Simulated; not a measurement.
Consider the ligand exchange at the Si–O bond: `CO[SiH](N)F` + `[OH][SnH3]` → `N[SiH](F)[O][SnH3]` + CH₃OH.

Computed with an electronic-structure code on PBE0-D4/def2-TZVP structures; ΔE is electronic, products minus reactants. CCSD(T)/CBS adds triple-zeta CCSD(T) − MP2 to the extrapolated MP2 energy (def2 sets, frozen cores). This one scheme is used for every species. Functionals use def2-TZVPP. B3LYP here is the variant with VWN-RPA as its local correlation; programs differ in this. Elements past krypton have def2 core potentials. For Sn outer-core shells are correlated without core-valence functions, which leaves a few kJ/mol of doubt a bond. Each species was taken in one conformer, which may not be the lowest.

Problem. Is it downhill or uphill in electronic energy at CCSD(T)/CBS, and by how much? (An estimate is asked.)

Solution. Computed: Downhill: ΔE = -6.5 kcal/mol.

Problem. What do these levels give: B3LYP-D4, ωB97M-V, B2PLYP, r2SCAN, HF/def2-QZVPP, CCSD/CBS(def2)? (Estimate.)

Solution. The program gave: B3LYP-D4 -5.6, ωB97M-V -5.8, B2PLYP -5.2, r2SCAN -5.5, HF/def2-QZVPP -6.0, CCSD/CBS(def2) -6.4 kcal/mol.

Largest T1 diagnostic among the species: 0.014.

The D4 term adds −1.0 kcal/mol with B3LYP and −0.6 kcal/mol with PBE0; it sums over pairs of atoms, weighted by their polarisabilities, and B3LYP, whose exchange is more repulsive, gets the larger term.

Wall-clock times of runs on species here (6 to 11 atoms): PBE0-D4/def2-TZVPP single point (4 runs), 0.8 to 6 s each; CCSD(T)/def2-QZVPP single point (2 runs), 87 s to 1.9 min each. They ran on 2 to 4 threads of AMD EPYC 7R13 or Arm Neoverse V1 (where recorded). Some hosts were shared with other jobs. The program was a development build.
